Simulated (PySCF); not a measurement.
CaCl2, triplet, geometry from GFN2-xTB (such geometries of metal compounds can be far from the true shape) (a higher spin typed on purpose: for a closed-shell molecule this is an excited state); HF/6-31G*, IEF-PCM(water) run with PySCF.

A correct input:

Input for PySCF:
```python
from pyscf import gto, scf, solvent

mol = gto.Mole()
mol.atom = '''
    Ca    0.904761   -0.968837    0.556851
    Cl    0.340832    0.847612   -1.262895
    Cl   -1.405257    0.292197    0.607776
'''
mol.basis = '6-31g*'
mol.charge = 0
mol.spin = 2
mol.verbose = 3
mol.build()

mf = scf.UHF(mol)
mf = mf.PCM()
mf.with_solvent.method = 'IEF-PCM'
mf.with_solvent.eps = 78.3553
mf.kernel()
```

It converges to -1595.73350 Eh.

Edit:
```diff
 mf.with_solvent.method = 'IEF-PCM'
-mf.with_solvent.eps = 78.3553
+mf.with_solvent.eps = 'water'
 mf.kernel()
```

Task: Predict the outcome of the edited job.

Result: Eps was given the solvent's name. The run stops with an error: `TypeError: unsupported operand type(s) for -: 'str' and 'float'`.

Edit:
```diff
 mf = mf.PCM()
-mf.with_solvent.method = 'IEF-PCM'
+mf.with_solvent.method = 'IEFPCM-SMD'
 mf.with_solvent.eps = 78.3553
```

Task: What does the program do after this edit?

Result: The model's name is misspelt. The run stops with an error: `RuntimeError: Unknown implicit solvent model: IEFPCM-SMD`.

Edit:
```diff
 mf = scf.UHF(mol)
-mf = mf.PCM()
-mf.with_solvent.method = 'IEF-PCM'
-mf.with_solvent.eps = 78.3553
+mf.PCM()
 mf.kernel()
```

Task: What does the program do after this edit?

Result: mf.PCM() returns a new object, which wasn't kept. The run ends without an error, but with the wrong result: -1595.72283 Eh against -1595.73350 Eh for the correct input (6.69 kcal/mol).
